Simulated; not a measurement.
Results of a calculation; reference values are marked as such.
Species: neutral zirconium. Configuration: [Kr] 4d2 5s2 (the NIST ground configuration). Code: a radial shooting solver on a logarithmic mesh with Libxc functionals. Model: scalar-relativistic Kohn-Sham, r2SCAN, spin-polarised, spherical densities, finite nucleus; open shells are filled with parallel spins first (spin-orbit coupling, left out, can overturn this in heavy ions); meta-GGA in the generalised Kohn-Sham scheme; Fermi nuclear charge, rms radius 4.2694 fm.

Local quantities along the radius. ELF = 1/(1 + alpha^2) is the electron localisation function; alpha = (tau - tau_W)/tau_unif compares the Pauli kinetic energy density with that of the uniform gas (summed over spins). tau is taken from the large components.

r (bohr)	ELF	alpha
0.001462	1.000	0.02096
0.001702	1.000	0.02101
0.001965	1.000	0.02120
0.002288	1.000	0.02157
0.002663	1.000	0.02214
0.0031	0.999	0.02293
0.003609	0.999	0.02401
0.004168	0.999	0.02534
0.004853	0.999	0.02717
0.005649	0.999	0.02956
0.006577	0.999	0.03268
0.007656	0.999	0.03682
0.008842	0.998	0.04202
0.01029	0.998	0.04946
0.01198	0.996	0.05982
0.01395	0.994	0.07463
0.01611	0.991	0.09503
0.01876	0.984	0.1273
0.02184	0.969	0.1777
0.02542	0.937	0.2586
0.02959	0.868	0.3900
0.03418	0.744	0.5861
0.03979	0.559	0.8876
0.04632	0.392	1.246
0.05392	0.309	1.494
0.06277	0.323	1.446
0.0725	0.421	1.172
0.0844	0.577	0.8560
0.09825	0.708	0.6415
0.1144	0.772	0.5437
0.1332	0.763	0.5577
0.1538	0.669	0.7031
0.179	0.470	1.061
0.2084	0.299	1.532
0.2426	0.285	1.583
0.2825	0.437	1.135
0.3262	0.632	0.7624
0.3798	0.753	0.5731
0.4421	0.779	0.5323
0.5147	0.720	0.6234
0.5992	0.533	0.9360
0.692	0.286	1.582
0.8056	0.191	2.059
0.9378	0.341	1.390
1.092	0.646	0.7410
1.271	0.775	0.5385
1.468	0.751	0.5762
1.709	0.603	0.8109
1.989	0.370	1.304
2.316	0.211	1.937
2.675	0.199	2.008
3.114	0.333	1.415
3.625	0.527	0.9471
4.22	0.658	0.7204
4.912	0.708	0.6428
5.673	0.682	0.6833
6.605	0.575	0.8601
7.689	0.375	1.291
8.951	0.151	2.372
10.42	0.034	5.319
12.03	0.005	14.01

On this mesh the ELF has minima near r = 0.054, 0.24, 0.81, 2.7 bohr, which separate the shells, and maxima near 0.11 (0.77), 0.44 (0.78), 1.3 (0.78), 4.9 (0.71).

Cost: the calculation behind this took 0.2 s on one thread (processor not recorded).
